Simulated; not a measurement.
Reactions of C$_{2}$H$_{6}$SSi, SMILES `[SiH3]CC=S`.

Gas-phase electronic energies from the program, PBE0-D4/def2-TZVP geometries. CCSD(T)/CBS adds triple-zeta CCSD(T) − MP2 to the extrapolated MP2 energy (def2 sets, frozen cores). This one scheme is used for every species. DFT in def2-TZVPP. def2 core potentials past Kr. For Cd, Sb outer-core shells are correlated without core-valence functions, which leaves a few kJ/mol of doubt a bond. One conformer a species, not always the lowest.

```tsv
reaction	CCSD(T)/CBS(def2) (kJ/mol)
`[SiH3]CC=S` + CH₄ → `CC[SiH3]` + `C=S`	45
`[SiH3]CC=S` + `[BH2][SbH][CH3]` → `[BH2][SbH][SiH3]` + `CCC=S`	-27
`[SiH3]CC=S` + `O[Si](F)([SiH3])S` → `[SiH3][SiH2]CC=S` + `O[SiH](F)S`	-11
`[SiH3]CC=S` + `CSC(C)C` → `CC(C)S[SiH3]` + `CCC=S`	-62
`[SiH3]CC=S` + `[CH3][Al]([SiH3])[BH]O` → `O[BH][Al]([SiH3])[SiH3]` + `CCC=S`	28
`[SiH3]CC=S` + `CCS` → `CCSC=S` + `C[SiH3]`	?
`[SiH3]CC=S` → `C=C[SiH2]S`	-90
`[SiH3]CC=S` + `C#COC` → `C#COC[SiH3]` + `CC=S`	?
`[SiH3]CC=S` → `C1CS[SiH2]1`	?
`[SiH3]CC=S` + `[OH][Cd][OH]` → `[OH][Cd][O][SiH3]` + `CC=S`	-105
```

Fill in the missing values. (Estimate.)

Computed: `[SiH3]CC=S` + `CCS` → `CCSC=S` + `C[SiH3]`: -21.7 kJ/mol; `[SiH3]CC=S` + `C#COC` → `C#COC[SiH3]` + `CC=S`: +22.2 kJ/mol; `[SiH3]CC=S` → `C1CS[SiH2]1`: -100.3 kJ/mol.

Largest T1 diagnostic: 0.017, for `[OH][Cd][OH]`.

Wall times of runs on species here: CCSD(T)/def2-TZVPP single point (24 runs), 0.55 s to 17 min each. They ran on 2 to 4 threads of various AMD EPYC, Arm Neoverse and Intel Xeon processors (where recorded), plus one NVIDIA H100 GPU for one of the runs. Some shared hosts and GPUs; development build.
